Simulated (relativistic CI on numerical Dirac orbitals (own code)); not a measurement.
Line list: Electric-dipole lines, Cf69+

These numbers are calculated, not measured: Dirac-Coulomb-Breit CI, separate exchange-only KLI orbitals for each configuration, a model potential for QED, unscaled Slater integrals (own radial code, finite nucleus).

CI space (outside the closed core [Ar]): 3d¹⁰4s, 3d¹⁰4p, 3d¹⁰4d, 3d¹⁰4f, 3d¹⁰5s, 3d¹⁰5p, 3d¹⁰5d, 3d¹⁰5f, 3d¹⁰5g, 3d⁹4p², 3d⁹4s², 3d⁸4s4p², 3d¹⁰6s, 3d⁹4p4d, 3d¹⁰6p, 3d¹⁰6d, 3d⁹4s4p, 3d⁹4p4f, 3d¹⁰6f, 3d⁸4s4d², 3d⁹4d², 3d⁸4s4f², 3d¹⁰7s, 3d⁹4d4f, 3d⁹4s4d, 3d⁹4f², 3d¹⁰8s, 3d⁹4s4f, 3d⁸4s²4p, 3d⁹4s5s, 3d⁸4s²4d, 3d⁹4s5p, 3d⁸4s²4f, 3d⁸4s4p4d, 3d⁹4s5d, 3d⁹4s5f. Levels of other configurations are missing.

```csv
λ vac (Å),Lower,Upper,A (s⁻¹),gf,Branching (%)
2.7314,3d¹⁰4s ²S1/2 [1],3d⁹4s4f ²P°3/2 [206],8.39e+14,3.76e+00,99.5
2.7326,3d¹⁰4p ²P°1/2 [2],3d⁹4p4f ²P1/2 [258],1.40e+15,3.13e+00,99.9
2.7335,3d¹⁰4s ²S1/2 [1],3d⁹4s4f ²P°1/2 [200],1.24e+15,2.78e+00,99.7
2.7358,3d¹⁰4p ²P°1/2 [2],3d⁹4p4f ²D3/2 [254],1.41e+15,6.33e+00,98.4
2.7368,3d¹⁰4s ²S1/2 [1],3d⁹4s4f ²P°3/2 [196],3.32e+14,1.49e+00,99.7
2.8713,3d¹⁰4p ²P°3/2 [3],3d⁹4p4f ²S1/2 [355],9.27e+14,2.29e+00,99.3
2.8720,3d¹⁰4s ²S1/2 [1],3d⁹4s4f ²P°1/2 [147],9.28e+14,2.29e+00,99.9
2.8734,3d¹⁰4s ²S1/2 [1],3d⁹4s4f ²P°3/2 [144],9.50e+14,4.70e+00,99.9
2.8741,3d¹⁰4p ²P°3/2 [3],3d⁹4p4f ²D5/2 [354],9.30e+14,6.91e+00,98.1
2.8751,3d¹⁰4p ²P°1/2 [2],3d⁹4p4f ²D3/2 [187],9.83e+14,4.87e+00,99.9
2.8754,3d¹⁰4p ²P°1/2 [2],3d⁹4p4f ²P1/2 [186],9.94e+14,2.47e+00,99.9
2.8761,3d¹⁰4p ²P°3/2 [3],3d⁹4p4f ²P3/2 [353],7.48e+14,3.71e+00,99.2
6.1035,3d¹⁰4p ²P°3/2 [3],3d¹⁰5d ²D5/2 [12],3.19e+13,1.07e+00,89.3
6.5027,3d¹⁰4d ²D3/2 [4],3d¹⁰5f ²F°5/2 [13],5.86e+13,2.23e+00,92.2
6.7708,3d¹⁰4d ²D5/2 [5],3d¹⁰5f ²F°7/2 [14],6.36e+13,3.49e+00,99.3
7.5206,3d¹⁰4f ²F°5/2 [6],3d¹⁰5g ²G7/2 [15],1.08e+14,7.32e+00,96.2
7.6175,3d¹⁰4f ²F°7/2 [7],3d¹⁰5g ²G9/2 [16],1.10e+14,9.59e+00,99.8
12.317,3d¹⁰5d ²D3/2 [11],3d¹⁰6f ²F°5/2 [33],1.38e+13,1.88e+00,25.5
12.769,3d¹⁰5d ²D5/2 [12],3d¹⁰6f ²F°7/2 [34],1.55e+13,3.03e+00,28.9
17.833,3d⁹4p² ²D5/2 [25],3d⁹4p4d ²F°7/2 [85],1.01e+13,3.84e+00,98.1
17.849,3d⁹4s4p ²F°5/2 [28],3d⁹4s4d ²G7/2 [101],1.01e+13,3.86e+00,99.0
17.872,3d⁹4s4p ²F°7/2 [19],3d⁹4s4d ²G9/2 [55],1.01e+13,4.84e+00,99.6
17.967,3d¹⁰4p ²P°1/2 [2],3d¹⁰4d ²D3/2 [4],7.35e+12,1.42e+00,99.2
19.551,3d⁹4s² ²D5/2 [17],3d⁹4s4p ²D°5/2 [43],8.18e+12,2.81e+00,99.7
19.690,3d⁹4s² ²D5/2 [17],3d⁹4s4p ²F°7/2 [41],8.12e+12,3.77e+00,99.6
19.887,3d¹⁰4s ²S1/2 [1],3d¹⁰4p ²P°3/2 [3],5.78e+12,1.37e+00,100.0
37.485,3d¹⁰5p ²P°1/2 [9],3d¹⁰5d ²D3/2 [11],2.37e+12,2.00e+00,8.9
38.194,3d¹⁰4p ²P°3/2 [3],3d¹⁰4d ²D5/2 [5],1.02e+12,1.34e+00,99.6
41.518,3d¹⁰5s ²S1/2 [8],3d¹⁰5p ²P°3/2 [10],1.76e+12,1.82e+00,8.5
78.525,3d¹⁰5p ²P°3/2 [10],3d¹⁰5d ²D5/2 [12],3.43e+11,1.90e+00,1.0
```

Terms are leading LS components. Brackets give the number of a level in order of energy, since labels repeat. The list gives strong lines, with weight on those to low levels, without lines whose two gauges differ by over a factor of 2.5, among the lowest 400 of 3396 levels, so that lines to higher ones, which can be the strongest, are missing. Levels whose partners in the same complex of configurations lie outside the list can be far off, and so can their lines. Rates are taken at the computed energies, electric ones in the length gauge.

At this charge energies of transitions that change n are usually good to better than 1 %, and those within a shell (Δn = 0) to a few per cent.

LS names give the leading component of a level, which can be under half, so a name can repeat, a term be missing and a line seem to break the LS rules.

Cost: the run behind this took 4.7 s of wall time on one thread (processor not recorded).
